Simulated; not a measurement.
Consider the redistribution: `CC[O][Ge]([O]C)([O]C)[O]CC` + `BF` → `CC[O][GeH]([O]C)[O]C` + `CCOBF`.

Computed with an electronic-structure code on PBE0-D4/def2-TZVP structures; ΔE is electronic, products minus reactants. CCSD(T)/CBS is the MP2 limit (def2-TZVPP, def2-QZVPP) plus CCSD(T) − MP2 in def2-TZVPP, frozen cores. This one scheme is used for every species. DFT in def2-TZVPP. B3LYP here is the variant with VWN-RPA as its local correlation; programs differ in this. HSE06 is defined as in plane-wave codes. For Ge outer-core shells are correlated without core-valence functions, which leaves a few kJ/mol of doubt a bond. Scalar relativity is left out up to krypton. Each species was taken in one conformer, which may not be the lowest.

`CC[O][Ge]([O]C)([O]C)[O]CC`:

```xyz
27

C    -2.027    2.070   -2.218
C    -1.691    0.901   -1.327
O    -0.277    0.794   -1.238
Ge    0.408   -0.455   -0.214
O    -0.091   -2.070   -0.684
C     0.180   -2.502   -2.003
O     2.137   -0.209   -0.391
C     3.014   -1.056    0.325
O    -0.128   -0.342    1.452
C     0.104    0.867    2.161
C    -0.491    0.734    3.540
H    -1.606    1.924   -3.215
H    -1.618    2.995   -1.807
H    -3.110    2.179   -2.311
H    -2.127    1.045   -0.330
H    -2.118   -0.024   -1.735
H     1.255   -2.513   -2.219
H    -0.313   -1.872   -2.751
H    -0.203   -3.520   -2.101
H     4.035   -0.749    0.088
H     2.870   -0.975    1.408
H     2.893   -2.107    0.041
H    -0.349    1.715    1.631
H     1.181    1.068    2.229
H    -0.034   -0.100    4.075
H    -1.566    0.551    3.477
H    -0.327    1.649    4.116
```

`BF`:

```xyz
4

B    -0.038    0.022   -0.024
F     0.972   -0.546    0.601
H    -0.694    0.818    0.584
H    -0.240   -0.294   -1.161
```

`CC[O][GeH]([O]C)[O]C`:

Z-matrix (Å, degrees):
```
C
C 1 1.508
H 1 1.092 2 110.7
H 1 1.093 2 110.4 3 -120.1
H 1 1.092 2 110.5 3 119.9
O 2 1.422 1 108.6 3 -60.3
H 2 1.098 1 110.3 3 60.6
H 2 1.096 1 110.5 3 179.1
Ge 6 1.755 2 119.5 1 174.8
O 9 1.770 6 111.4 2 -60.8
O 9 1.758 6 107.2 2 53.0
H 9 1.533 6 107.2 2 177.1
C 10 1.409 9 119.2 6 -68.0
C 11 1.412 9 120.3 6 -164.7
H 13 1.096 10 111.9 9 67.6
H 13 1.092 10 108.0 9 -173.3
H 13 1.098 10 112.3 9 -54.3
H 14 1.092 11 107.6 9 175.1
H 14 1.094 11 111.9 9 55.7
H 14 1.097 11 111.9 9 -66.4
```

`CCOBF`:

Cartesian coordinates in Å:
```
C -0.486 0.057 1.429
C -0.647 -0.292 -0.029
O 0.048 0.645 -0.840
B 1.123 0.296 -1.557
F 1.723 1.241 -2.268
H -1.069 -0.632 2.046
H -0.834 1.073 1.622
H 0.560 -0.013 1.734
H -1.699 -0.250 -0.323
H -0.280 -1.305 -0.232
H 1.560 -0.820 -1.582
```

| level | ΔE (kJ/mol) | difference from CCSD(T)/CBS |
| --- | --- | --- |
| LDA (SPW92) | -139.4 | -31.0 |
| PBE-D4 | -120.6 | -12.2 |
| revPBE-D4 | -112.8 | -4.4 |
| BLYP-D4 | -114.5 | -6.1 |
| r2SCAN-D4 | -117.7 | -9.3 |
| B97M-V | -123.7 | -15.3 |
| B3LYP-D4 | -115.3 | -6.9 |
| r2SCANh-D4 | -117.8 | -9.4 |
| r2SCAN0-D4 | -117.9 | -9.5 |
| HSE06-D4 | -119.2 | -10.8 |
| BHLYP-D4 | -113.6 | -5.2 |
| CAM-B3LYP-D4 | -118.4 | -10.0 |
| ωB97X-V | -110.9 | -2.5 |
| B2PLYP | -118.1 | -9.7 |
| PBE-QIDH | -116.5 | -8.1 |
| revPBE | -126.9 | -18.5 |
| BLYP | -129.2 | -20.8 |
| r2SCAN | -121.1 | -12.7 |
| PBE0 | -126.8 | -18.4 |
| r2SCANh | -121.4 | -13.0 |
| HSE06 | -126.7 | -18.3 |
| BHLYP | -124.3 | -15.9 |
| CAM-B3LYP | -126.8 | -18.4 |
| LC-ωPBE | -122.8 | -14.4 |
| RPA@PBE/def2-TZVPP | -99.5 | 8.9 |
| HF/def2-SVP | -129.0 | -20.6 |
| MP2/def2-SVP | -118.8 | -10.4 |
| CCSD/def2-SVP | -121.2 | -12.8 |
| CCSD(T)/def2-SVP | -119.9 | -11.5 |
| HF/def2-TZVPP | -115.8 | -7.4 |
| MP2/def2-TZVPP | -105.0 | 3.4 |
| SCS-MP2/def2-TZVPP | -104.2 | 4.2 |
| CCSD/def2-TZVPP | -108.0 | 0.4 |
| CCSD(T)/def2-TZVPP | -106.0 | 2.4 |
| HF/def2-QZVPP | -116.0 | -7.6 |
| MP2/def2-QZVPP | -106.5 | 1.9 |
| SCS-MP2/def2-QZVPP | -105.9 | 2.5 |
| HF/CBS(def2) | -116.0 | -7.6 |
| MP2/CBS(def2) | -107.4 | 1.0 |
| CCSD/CBS(def2) | -110.4 | -2.0 |
| CCSD(T)/CBS | -108.4 | 0 |

Largest T1 diagnostic among the species: 0.013.

In def2-TZVPP, CCSD(T) changes the Hartree–Fock value by +9.9 kJ/mol (the triples alone add +2.0 kJ/mol) and MP2 changes it by +10.8 kJ/mol. At CCSD(T), def2-SVP lies −11.5 kJ/mol from the extrapolated value and def2-TZVPP +2.4 kJ/mol. The D4 term adds +12.4 kJ/mol with B3LYP and +7.9 kJ/mol with PBE0; it sums over pairs of atoms, weighted by their polarisabilities, and B3LYP, whose exchange is more repulsive, gets the larger term.

CCSD(T)/CBS has its own doubt, a few kJ/mol and more with outer-core shells, so smaller differences from it don't rank the levels.

Wall-clock times of runs on species here (4 to 27 atoms): HSE06-D4/def2-TZVPP single point (2 runs), 0.35 to 2.5 s each on 2 to 4 threads; BHLYP-D4/def2-TZVPP single point (4 runs), 0.35 to 2.6 s each on 2 to 11 threads, plus one NVIDIA H100 GPU for 2 of the runs; B3LYP-D4/def2-TZVPP single point (4 runs), 0.45 to 3.5 s each on 2 to 11 threads, plus one NVIDIA H100 GPU for 2 of the runs; LC-wPBE/def2-TZVPP single point (2 runs), 3.1 to 3.2 s each on one NVIDIA H100 GPU, with 6 to 11 threads; CCSD(T)/def2-QZVPP single point, 4.8 s on 2 threads; PBE0-D4/def2-TZVP vibrational analysis (2 runs), 2.1 s to 2 min each on 2 to 4 threads. The processor wasn't recorded. Some GPUs were shared, and the program was a development build.
